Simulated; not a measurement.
P3+, 12 electrons, occupied as [Ne] 3s2. Calculated with a radial shooting solver on a logarithmic mesh with Libxc functionals: non-relativistic Kohn-Sham, LDA (Slater exchange, VWN5 correlation), spin-polarised, spherical densities, point nucleus.

Unscreened Slater integrals over Kohn-Sham orbitals (eV). They are taken over the spin-up orbitals. Empty in this configuration: 3p.

| integral | value |
|---|---|
| F0(3s,3s) | 14.650 |
| F0(3s,2p) | 19.373 |
| G1(3s,2p) | 1.5647 |
| F0(3s,2s) | 19.198 |
| G0(3s,2s) | 1.2464 |
| F0(3s,1s) | 21.313 |
| G0(3s,1s) | 0.63564 |
| F0(3s,3p) | 13.964 |
| G1(3s,3p) | 9.3528 |
| F0(2p,2p) | 51.639 |
| F2(2p,2p) | 23.792 |
| F0(2p,2s) | 48.984 |
| G1(2p,2s) | 29.057 |
| F0(2p,1s) | 72.503 |
| G1(2p,1s) | 10.235 |
| F0(2p,3p) | 18.072 |
| F2(2p,3p) | 3.3088 |
| G0(2p,3p) | 1.3958 |
| G2(2p,3p) | 1.3850 |
| F0(2s,2s) | 47.237 |
| F0(2s,1s) | 66.761 |
| G0(2s,1s) | 5.4572 |
| F0(2s,3p) | 17.848 |
| G1(2s,3p) | 1.0776 |
| F0(1s,1s) | 245.47 |
| F0(1s,3p) | 19.959 |
| G1(1s,3p) | 1.0486 |
| F0(3p,3p) | 13.375 |
| F2(3p,3p) | 6.8580 |

Cost: the run behind this took 0.13 s on one thread (processor not recorded).
